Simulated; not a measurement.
Species: CH₆OSi, SMILES `C[SiH2]O` (C–Si–O–H torsion 70°) (charge 0, multiplicity 1), formula CH6OSi.

Question: How many basis functions does frozen-core CCSD(T)/cc-pVTZ // r2SCAN-D4/def2-TZVP use, how many core orbitals are frozen, and how many electrons are correlated?

Answer: 178 basis functions and 7 frozen orbitals, which leaves 20 correlated electrons. Core time is of the order of minutes.
